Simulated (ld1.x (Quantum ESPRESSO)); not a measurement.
**fluorine (F) TM: all-electron and pseudo phase curves**

- Element: F
- Generator: ld1.x (Quantum ESPRESSO) 7.5
- Type: norm-conserving Troullier–Martins (Kleinman–Bylander form)
- Functional: PBE
- Relativity: scalar-relativistic
- Frozen core: [He]
- Valence charge: 7
- Reference configuration: 2s2 2p4 (charge +1)
- Partial waves: 2s (bound): rc 0.55 bohr; 2p (bound): rc 1.05 bohr
- Local potential: all-electron potential smoothed inside 0.80 bohr (lloc = -1)
- Core correction: a·sin(br)/r model core, default radius (core density twice the valence density)

The phase is arctan(r·u′/u) with u = r·R(r), unwrapped; energies in Ry, scanned from -5 to 5 Ry. A pole is an energy at which the radial function vanishes at the test radius. The pseudo phase is shifted by a multiple of π to meet the all-electron one at the reference energy, and phase errors are pseudo minus all-electron; the curves can meet again beyond the range given. Levels narrower than the energy grid can be missing from the lists of poles.

| channel | radius (bohr) | reference energy (Ry) | poles, all-electron | poles, pseudo | unbroken range about the reference energy with phases within 0.05 rad | phase error 1 Ry above the reference energy (rad) |
| --- | --- | --- | --- | --- | --- | --- |
| s | 1.14 | -3.48 | 0.74 | 0.71 | the whole range | -0.000 |
| p | 1.14 | -2.08 | 1.13 | 1.17 | the whole range | +0.001 |

Phases in the s channel:

| E (Ry) | all-electron | pseudo |
| --- | --- | --- |
| -5.00 | 0.235 | 0.233 |
| -4.48 | -0.146 | -0.147 |
| -3.96 | -0.542 | -0.543 |
| -3.44 | -0.856 | -0.856 |
| -2.92 | -1.072 | -1.072 |
| -2.40 | -1.218 | -1.218 |
| -1.88 | -1.321 | -1.321 |
| -1.36 | -1.396 | -1.397 |
| -0.84 | -1.454 | -1.455 |
| -0.32 | -1.500 | -1.501 |
| 0.20 | -1.537 | -1.539 |
| 0.72 | -1.569 | -1.571 |
| 1.24 | -1.597 | -1.600 |
| 1.76 | -1.622 | -1.625 |
| 2.28 | -1.645 | -1.649 |
| 2.80 | -1.666 | -1.670 |
| 3.32 | -1.686 | -1.691 |
| 3.84 | -1.706 | -1.712 |
| 4.36 | -1.725 | -1.732 |
| 4.88 | -1.744 | -1.752 |

The run behind this took 0.59 s (wall time) on one thread (processor not recorded).
